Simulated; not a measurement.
`CS[SiH2][GeH3]` + NH₃ → `N[SiH2][GeH3]` + CH₃SH  (ligand exchange at the Si–S bond)

Program: an electronic-structure code. Geometries: PBE0-D4/def2-TZVP. ΔE: electronic, gas phase. CCSD(T)/CBS is the MP2 limit (def2-TZVPP, def2-QZVPP) plus CCSD(T) − MP2 in def2-TZVPP, frozen cores. This one scheme is used for every species. Functionals use def2-TZVPP. HSE06 is defined as in plane-wave codes. For Ge outer-core shells are correlated without core-valence functions, which leaves a few kJ/mol of doubt a bond. Scalar relativity is left out up to krypton. One conformer a species, not always the lowest.

`CS[SiH2][GeH3]`:

Cartesian coordinates in Å:
```
C -1.869 -0.485 -0.881
S -0.894 0.926 -1.476
Si 0.319 1.279 0.239
Ge 1.778 -0.547 0.699
H -1.234 -1.344 -0.664
H -2.556 -0.750 -1.684
H -2.446 -0.217 0.004
H -0.532 1.545 1.433
H 1.110 2.496 -0.080
H 2.776 -0.737 -0.454
H 0.982 -1.855 0.864
H 2.565 -0.311 2.001
```

NH₃:

Cartesian coordinates in Å:
```
N 0.127 -0.097 -0.232
H 0.643 0.667 0.186
H -0.805 0.246 -0.428
H 0.036 -0.816 0.475
```

`N[SiH2][GeH3]`:

Z-matrix (Å, degrees):
```
Si
Ge 1 2.379
N 1 1.723 2 108.4
H 1 1.496 2 107.9 3 -126.0
H 1 1.487 2 110.7 3 117.5
H 2 1.539 1 111.0 3 173.1
H 2 1.542 1 110.4 3 53.9
H 2 1.538 1 111.7 3 -65.9
H 3 1.008 1 119.6 2 166.2
H 3 1.007 1 119.8 2 -51.1
```

CH₃SH:

Cartesian coordinates in Å:
```
C -0.121 0.347 -0.326
S -0.081 -1.329 0.346
H -0.626 1.036 0.349
H -0.692 0.289 -1.253
H 0.880 0.709 -0.558
H 0.640 -1.051 1.442
```

```
         level  ΔE (kcal/mol)
          BLYP            2.7
       r2SCAN0            4.5
         HSE06            4.9
MP2/def2-TZVPP            5.1
```

(1) What does CCSD(T)/CBS give? (An estimate is asked.)

(2) What do rigid-rotor, harmonic-oscillator terms from PBE0-D4/def2-TZVP frequencies (298.15 K, 1 bar) make of the CCSD(T)/CBS value? (Estimate.)

Largest T1 diagnostic among the species: 0.012.

Results:

(1) The program gave: +5.0 kcal/mol. The listed levels differ from it by -2.3, -0.5, -0.1, 0.1 kcal/mol.

(2) The calculation gave: ΔZPE = -1.2 kcal/mol, ΔH = +3.3 kcal/mol, ΔS = 13 J/(mol·K), ΔG = +2.4 kcal/mol.

From BLYP to BHLYP (50 % exact exchange), in def2-TZVPP and without D4, ΔE moves by −1.0 kcal/mol. Leaving LDA and LC-ωPBE aside and taking each functional with its dispersion term where it has one, the values, not all of them listed here, spread over 4.4 kcal/mol, from CAM-B3LYP-D4 to revPBE-D4. At CCSD(T), def2-SVP lies −1.3 kcal/mol from the extrapolated value and def2-TZVPP −0.8 kcal/mol.

CCSD(T)/CBS has its own doubt, a few kJ/mol and more with outer-core shells, so smaller differences from it don't rank the levels.

Wall times of runs on species here (4 to 12 atoms): revPBE-D4/def2-TZVPP single point (4 runs), 0.3 to 2.8 s each; PBE0-D4/def2-TZVPP single point (4 runs), 0.35 to 4 s each; CAM-B3LYP-D4/def2-TZVPP single point (4 runs), 0.45 to 4.9 s each; PBE0-D4/def2-TZVP relaxation (4 runs), 2.4 to 36 s each; MP2/def2-QZVPP single point (2 runs), 17 to 36 s each; PBE0-D4/def2-TZVP vibrational analysis (4 runs), 7.5 s to 2.5 min each. They ran on 2 to 4 threads of various AMD EPYC, Arm Neoverse and Intel Xeon processors. The hosts were shared, and the program was a development build.
